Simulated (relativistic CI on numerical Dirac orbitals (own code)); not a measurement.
## Cn⁷²⁺: q coefficients and field-shift factors

Method of calculation: Dirac-Coulomb-Breit CI, separate exchange-only KLI orbitals for each configuration, derivatives by finite differences, unscaled Slater integrals, QED left out (own radial code, finite nucleus).

Configurations in the expansion (outside the closed core [Ar] 3d10 4s2): 4p6.4d4, 4p6.4d3.4f, 4p6.4d2.4f2, 4p5.4d5, 4p6.4d2.5s2. Levels of other configurations are missing.

With x = (α/α₀)² − 1 an excitation energy changes as ω = ω₀ + qx; K = 2q/ω₀ is the relative enhancement. Terms are leading LS components, so labels can repeat. The field-shift factor is F = δν/δ⟨r²⟩ for the transition from the lowest level.

Lowest level 4p6.4d4 3P_0.

| Level | ω₀ (cm⁻¹) | q (cm⁻¹) | F (GHz/fm²) |
| --- | --- | --- | --- |
| 4p6.4d4 5D_1 | 1220026 | 1.341e+06 | 384 |
| 4p6.4d4 1G_4 | 1294742 | 1.335e+06 | 388 |
| 4p6.4d4 1D_2 | 1318581 | 1.343e+06 | 391 |
| 4p6.4d4 3F_3 | 1335225 | 1.341e+06 | 392 |
| 4p6.4d4 5D_2 | 2486391 | 2.679e+06 | 770 |
| 4p6.4d4 5D_0 | 2491893 | 2.684e+06 | 771 |
| 4p6.4d4 3H_4 | 2513746 | 2.679e+06 | 772 |
| 4p6.4d4 5D_3 | 2523822 | 2.683e+06 | 773 |
| 4p6.4d4 3H_5 | 2545943 | 2.674e+06 | 773 |
| 4p6.4d4 1I_6 | 2566707 | 2.67e+06 | 774 |
| 4p6.4d4 3D_1 | 2578368 | 2.685e+06 | 778 |
| 4p6.4d4 3F_3 | 2588826 | 2.676e+06 | 777 |
| 4p6.4d4 3G_4 | 2601028 | 2.677e+06 | 778 |

At this charge energies of transitions that change n are usually good to better than 1 %, and those within a shell (Δn = 0) to a few per cent.

Q: Which transition from the lowest level has the largest |K|?

A: 4p6.4d4 5D_1 at 1220026 cm⁻¹, K = 2.2.
